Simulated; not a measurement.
**A basis-limit estimate, worked out**

An elementary step of CH8O2Si, singlet (CH₆OSi ([CH3][SiH2][OH]) + H₂O → SiH₄O₂ ([OH][SiH2][OH]) + CH₄; bonds formed: Si1–O7, C2–H6; bonds broken: Si1–C2, H6–O7). “Start” is the structure reached by relaxing down from the saddle towards the reactants; PBE0-D4/def2-TZVP structures. The saddle:

```xyz
12
angstrom
Si -0.6816 0.5067 0.2194
C 0.4751 -1.3113 0.3450
H -1.7751 0.4134 -0.7933
H -1.3514 -0.0240 1.4449
O -0.1990 1.9340 0.8799
H 0.6808 -0.3685 -0.5986
O 0.5982 0.7305 -1.2043
H 0.8448 -1.1835 1.3617
H -0.3951 -1.9690 0.3414
H 1.2641 -1.8265 -0.2234
H 0.3535 2.4581 0.2954
H 0.1856 0.6402 -2.0684
```

Basis: def2-TZVPP and def2-QZVPP; cores frozen in the correlated methods.

Energies in eV:

| quantity | saddle | start |
| --- | --- | --- |
| Hartree–Fock, triple zeta (X = 3) | -13095.19219 | -13098.04702 |
| Hartree–Fock, quadruple zeta (X = 4) | -13095.70803 | -13098.56119 |
| MP2 correlation, X = 3 | -23.05803 | -22.21160 |
| MP2 correlation, X = 4 | -24.75873 | -23.90919 |
| CCSD(T) correlation, X = 3 | -24.79856 | -24.04022 |

Work out the barrier at the basis limit: extrapolate Hartree–Fock as E(X) = E∞ + A exp(−7.88 √X) and the MP2 correlation as E(X) = E∞ + B X^−2.97 (the exponents that Neese and Valeev fitted for def2-TZVPP and QZVPP), then add CCSD(T) − MP2 in triple zeta.

Each step is linear, so take the differences first (saddle − start): Hartree–Fock 2.85483 (X = 3) and 2.85316 (X = 4); MP2 correlation -0.84643 and -0.84954; CCSD(T) correlation -0.75834.
Two points give E∞ = E(4) + w [E(4) − E(3)], with w = 1/(exp(7.88 (2 − √3)) − 1) = 0.1377 for Hartree–Fock and w = 1/((4/3)^2.97 − 1) = 0.7407 for the correlation.
Hartree–Fock: 2.85316 + 0.1377 × (-0.00167) = 2.8529 eV.
MP2 correlation: -0.84954 + 0.7407 × (-0.00311) = -0.8518 eV.
CCSD(T) − MP2: -0.75834 − (-0.84643) = 0.0881 eV.
Sum: 2.8529 + (-0.8518) + 0.0881 = 2.0892 eV, or 48.18 kcal/mol. Plain CCSD(T) in triple zeta gives 2.0965 eV, so the larger basis shifts the result by -0.0073 eV.

T1 diagnostic: at most 0.012.

Labels in which every atom is bracketed show which atoms are joined, not bond orders.

For scale, one of the runs: CCSD(T)/def2-TZVPP, 247 basis functions, launched by `dft run in.yaml --threads 4 --pin off --events-out ev --progress --plain --max-ram 9574MiB`. Hardware: 4 CPU threads of an Arm Neoverse V1, shared host. Wall time 2.1 min; peak host memory 5.2 GiB.
